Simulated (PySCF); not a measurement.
A species of formula C6H13NSi has this rotational fingerprint, computed with PBE0/pcSseg-1 in PySCF (dipole) on a GFN2-xTB geometry, gas phase:

```
Rotational constants : A = 2074, B = 1022, C = 745.6 MHz
Dipole components    : |μa| = 0.02 D, |μb| = 0.27 D, |μc| = 0.77 D
Inertial defect      : -60.29 u·Å²
κ                    : -0.58
```

Question: Which candidate fits, each taken in the one conformer that was computed?
A. `[CH3:1][C:2]1=[CH:3][SiH2:4][C@@H:5]([CH3:6])[NH:7][CH2:8]1` with C2–C3–Si4–C5 3°, C3–Si4–C5–C6 -156°, Si4–C5–N7–C8 63°, C5–N7–C8–C2 -61°
B. `[CH:1]#[C:2][C@H:3]([CH3:4])[SiH2:5][NH:6][CH2:7][CH3:8]` with C2–C3–Si5–N6 -55°, C3–Si5–N6–C7 -179°, Si5–N6–C7–C8 -83°
C. `[CH2:1]=[CH:2]/[C:3]([CH3:4])=[N:5]/[C@H:6]([CH3:7])[SiH3:8]` with C1–C2–C3–C4 -2°, C3–N5–C6–C7 -150°
D. `[CH2:1]1[CH2:2][SiH2:3][N:4]([CH:5]2[CH2:6][CH2:7]2)[CH2:8]1` with Si3–N4–C5–C6 -6°, C8–C1–C2–Si3 35°, C1–C2–Si3–N4 -16°, C2–Si3–N4–C5 -168°, N4–C5–C6–C7 111°
E. `[CH:1]#[C:2][CH2:3][C@H:4]([CH2:5][CH3:6])[NH:7][SiH3:8]` with C2–C3–C4–C5 -65°, C3–C4–C5–C6 172°, C3–C4–N7–Si8 -87°
F. `[CH2:1]=[CH:2][C@H:3]([CH3:4])[N:5]([SiH3:6])[CH:7]=[CH2:8]` with C1–C2–C3–C4 -8°, C2–C3–N5–Si6 -127°, C3–N5–C7–C8 169°

Answer: E. It is C#CC[C@H](CC)N[SiH3], an asymmetric top, point group C1. The candidates at the same level (rigid rotor, commonest isotopes):

```
                   SMILES  A (MHz)  B (MHz)  C (MHz)  μa (D)  μb (D)  μc (D)  Δ (u·Å²)  point group                        rotor
      C1C[SiH2]N(C2CC2)C1     3452     1248     1022    0.10    0.71    0.16    -56.90           C1               asymmetric top
C=C/C(C)=N/[C@H](C)[SiH3]     2955    879.4    807.8    0.38    0.82    1.30   -120.06           C1  near-prolate asymmetric top
  C=C[C@H](C)N([SiH3])C=C     2442     1136    974.9    1.06    0.85    0.14   -133.50           C1               asymmetric top
     C#CC[C@H](CC)N[SiH3]     2074     1022    745.6    0.02    0.27    0.77    -60.29           C1               asymmetric top
     C#C[C@H](C)[SiH2]NCC     2766    918.4    757.6    0.58    0.18    0.01    -65.95           C1               asymmetric top
  CC1=C[SiH2][C@@H](C)NC1     3038     1244    930.8    1.04    0.09    0.06    -29.55           C1               asymmetric top
```

`C=C[C@H](C)N([SiH3])C=C` has C 31 % too high; `CC1=C[SiH2][C@@H](C)NC1` has A 46 % too high; `C#C[C@H](C)[SiH2]NCC` has A 33 % too high; `C=C/C(C)=N/[C@H](C)[SiH3]` has A 43 % too high; `C1C[SiH2]N(C2CC2)C1` has A 66 % too high. No structure here is proved a minimum.

Time and hardware: 6 timed runs behind this (PBE0/pcSseg-1 NMR shielding; inputs of 21 atoms) took 40 to 84 s of wall time each (median 68 s), on one thread of various Arm Neoverse and Intel Xeon processors. The hosts were shared with other jobs, which can slow a run.
